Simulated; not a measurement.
The numbers below are computed, except where a source is named.
Exchange energies: the exact (Fock) value of the Kohn-Sham orbitals and density-functional approximations, as 100 (|E| - |E exact|)/|E exact|, negative where the magnitude is too small. Species: N [He] 2s2 2p3; Ba [Xe] 6s2; Bi [Hg] 6p3; Ra [Rn] 7s2; Be3+ 1s1. Level of theory: non-relativistic Kohn-Sham, r2SCAN, spin-polarised, spherical densities, point nucleus; meta-GGA in the generalised Kohn-Sham scheme (a radial shooting solver on a logarithmic mesh with Libxc functionals). Every spin shell is full or empty, so the densities are truly spherical. Functionals are evaluated on that one density, not self-consistently.

functional	N	Ba	Bi	Ra	Be3+
exact (hartree)	-6.59146	-189.075	-366.194	-401.334	-1.24801
LDA	-10.59	-4.66	-3.77	-3.70	-14.20
B88	-0.05	+0.01	+0.03	+0.01	-0.83
PBE	-0.71	-0.43	-0.37	-0.38	-2.05
PBEsol	-4.43	-2.20	-1.80	-1.78	-6.30
revPBE	+0.14	-0.31	-0.29	-0.31	-0.58
RPBE	+0.39	-0.26	-0.25	-0.28	-0.36
AM05	-8.67	-4.37	-3.58	-3.52	-11.00
G96	-0.03	+0.34	+0.44	+0.42	-0.37
TPSS	+0.44	-0.34	-0.46	-0.49	+0.03
revTPSS	+0.04	-0.95	-0.92	-0.94	+0.02
SCAN	+0.13	+0.13	+0.03	0.00	+0.03
MS2	+0.45	-0.62	-0.69	-0.71	+0.03
Tao-Mo	+0.38	-0.83	-0.86	-0.88	+0.04

Timing: 5 timed runs behind this needed 0.09 to 0.47 s of wall time each (median 0.38 s), on one thread (processor not recorded).
